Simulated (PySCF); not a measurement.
## Distorted geometries of Yb(HCS2)3

Yb(HCS2)3 (singlet in the valence; each metal's 4f electrons, 13 of them, lie in its core potential, out of spins and levels). PySCF 2.14.0, RKS B3LYP, Yb lcecp-1-SVP with ECP59, S def2-SVP, C def2-SVP, H def2-SVP; non-relativistic Hamiltonian with scalar-relativistic core potentials where named; density fitting; no spin-orbit coupling. Relaxed geometry:

```xyz
13

Yb    0.0000    0.0000    0.0000
S     2.3122   -0.6656    1.3657
S     2.3122    0.6656   -1.3657
C     3.0596    0.0000    0.0000
H     4.1613    0.0000    0.0000
S    -0.5797    2.3352    1.3657
S    -1.7325    1.6696   -1.3657
C    -1.5298    2.6497    0.0000
H    -2.0807    3.6038    0.0000
S    -1.7325   -1.6696    1.3657
S    -0.5797   -2.3352   -1.3657
C    -1.5298   -2.6497    0.0000
H    -2.0806   -3.6038    0.0000
```

Problem. Order these distorted geometries by energy above the relaxed one, lowest first.
A.
```xyz
13

Yb   -0.0327    0.1205   -0.1173
S     2.5573   -0.7773    1.5215
S     2.2417    0.5953   -1.4013
C     3.0933   -0.0532   -0.0279
H     4.0765    0.0532    0.0125
S    -0.6306    2.5105    1.2878
S    -1.8867    1.5928   -1.5140
C    -1.4627    2.6118    0.1641
H    -2.1208    3.5497    0.2750
S    -1.6641   -1.6767    1.3067
S    -0.4285   -2.2275   -1.3657
C    -1.5871   -2.7416   -0.0880
H    -2.1556   -3.5575   -0.0532
```
B.
```xyz
13

Yb    0.1394    0.0071   -0.0599
S     2.2424   -0.6410    1.4095
S     2.3544    0.6790   -1.3735
C     3.0147    0.0277   -0.1077
H     4.1131    0.0240   -0.0134
S    -0.5777    2.3130    1.4286
S    -1.7774    1.6496   -1.3841
C    -1.3690    2.6035   -0.0494
H    -2.0689    3.6861    0.0609
S    -1.7768   -1.6024    1.4825
S    -0.5262   -2.3705   -1.4204
C    -1.6295   -2.6982    0.0097
H    -2.1385   -3.6779    0.0172
```
C.
```xyz
13

Yb   -0.0093   -0.0553   -0.1150
S     2.3092   -0.6348    1.4517
S     2.3211    0.7204   -1.2892
C     3.1277    0.1274    0.0363
H     4.2212   -0.0226   -0.0002
S    -0.4857    2.3953    1.5166
S    -1.7985    1.5576   -1.3208
C    -1.5566    2.6469   -0.0228
H    -2.1424    3.5562   -0.0943
S    -1.8051   -1.7029    1.3836
S    -0.5211   -2.3807   -1.3597
C    -1.6100   -2.6100   -0.0910
H    -2.0506   -3.5977   -0.0953
```

Solution. C (1.01 eV), B (1.74 eV), A (4.20 eV).

Problem. Which forces (eV/Å) act in the one that lies 4.20 eV up?

Solution. 
```
Yb   -0.35  -0.42   0.05
S    -0.39   1.30  -2.90
S     0.78  -0.47   0.87
C    -5.70  -0.97   1.92
H     5.12   0.57  -0.45
S    10.98  -2.54  13.46
S     1.42   0.87   2.94
C   -12.05   2.75 -14.35
H     0.08  -1.17  -1.43
S    -0.42  -1.19  -0.99
S    -1.73  -1.67   0.89
C     4.81   7.03   0.37
H    -2.54  -4.09  -0.38
```
Forces carry noise of the integration grid, about 0.01 to 0.03 eV/Å.

An lcecp potential fixes the number of 4f electrons, so in runs with it no electron can move into or out of that shell.

Run times: 4 timed runs behind this (inputs of 13 atoms) needed 17 s to 3.2 min of wall time each, on 4 threads of Arm Neoverse V1. The hosts were shared with other jobs, which can slow a run.
